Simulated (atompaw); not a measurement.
Building the PAW (atompaw) potential for Nd (PBE, scalar-relativistic).

The input file (atompaw 4.2.0.5):

```
Nd 60
GGA-PBE scalarrelativistic loggrid 2001 logderivrange -6 5 276
6 6 5 4 0 0
6 0 0
6 1 0
5 2 0
4 3 4
0 0 0
c
c
c
c
v
v
c
c
c
v
v
c
c
v
v
3
2.65 2.50 2.15 2.30
n
n
y
-0.5
n
y
0.05
n
custom rrkj gramschmidtortho besselshape
4 0.5 troulliermartins
1.95
2.65
2.65
2.65
2.65
2.20
1.60
1.60
PWSCFOUT
UPFDX 0.0125d0 UPFXMIN -7.d0 UPFZMESH 60.d0
END
```

Command:

```bash
atompaw < Nd.input > Nd.log
```

Resulting log (summary file):

```
[... start of the log left out ...]
         rc =    2.6623524826091929
        irc =         1496
   rc_shape =    2.5056895315827905
    rc_vloc =    2.1604511424268815
    rc_core =    2.3110504166382122
   Vloc: Norm-conserving Troullier-Martins with l= 4;e=   5.0000E-01
   Projector type: RRKJ pseudization + Gram-Schmidt ortho.
   Bessel compensation charge shape zeroed at   2.5057E+00

 Number of basis functions     8
 No.   n  nodes  l      Energy         Cp coeff         Occ
  1    5    4    0   -0.3927042E+01  0.1000000E+01  0.2000000E+01
  2    6    5    0   -0.9843514E+00 -0.2531345E-01  0.0000000E+00
  3    5    3    1   -0.2571141E+01  0.1000000E+01  0.6000000E+01
  4    6    4    1   -0.7073427E+00 -0.2674783E+00  0.0000000E+00
  5    5    2    2   -0.9972164E+00  0.1000000E+01  0.0000000E+00
  6  999    3    2   -0.5000000E+00 -0.2994594E-01  0.0000000E+00
  7    4    0    3   -0.1071212E+01  0.1000000E+01  0.4000000E+01
  8  999    1    3    0.5000000E-01  0.2173991E+00  0.0000000E+00

 Eigenvalues of overlap operator (in the basis of projectors):
    1       -1.26645192E-01
    2       -3.96134858E-02
    3        8.99650913E-02
    4        9.01563345E-01
    5        9.20904767E-01
    6        2.40887800E+00
    7        9.67146674E+00
    8        1.68975942E+01

The overlap operator has at least one negative eigenvalue!
It might be not positive definite...
Program is stopping.
This probably means that your projectors are too similar
or that your PAW basis is incomplete.
Advice: try to change your input parameters (f.i. : reference energies).
```

The run stopped because the overlap operator built from these waves and projectors is not positive definite.

The run took about 11 s on one core of a shared server CPU.
